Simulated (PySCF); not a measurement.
The same groups moved round the core (norbornane formyl). Isolated molecules, 0 K electronic values unless said otherwise. One relaxed conformer stands for each flexible species; it need not be the lowest. Strings in code marks are SMILES.

The numbers are results of PySCF 2.14.0 with CAM-B3LYP-D3(BJ)/def2-TZVP // CAM-B3LYP-D3(BJ)/def2-SVP, not measurements. Delta-SCF ions had no search for a lower state. Excitations are Tamm–Dancoff values on a coarser integration grid. The basis has no diffuse functions, so Rydberg states are missing or too high.

| species | vertical ionisation energy (Delta-SCF) (eV) | S1 excitation (TDA) (eV) | HOMO–LUMO gap (eV) | HOMO (eV) | S1 oscillator strength |
|---|---|---|---|---|---|
| `O=C[C@]12CC[C@H](CC1)C2` (O–C–C–C torsion 131°) | 9.53 | 4.33 | 9.32 | -8.72 | 0.000 |
| `O=C[C@H]1[C@H]2CC[C@@H]1CC2` (O–C–C–C torsion 1°) | 9.59 | 4.29 | 9.29 | -8.75 | 0.000 |
| `C1[C@H]2CC[C@@H]1C[C@H]2C=O` (O–C–C–C torsion 122°) | 9.57 | 4.39 | 9.35 | -8.72 | 0.000 |
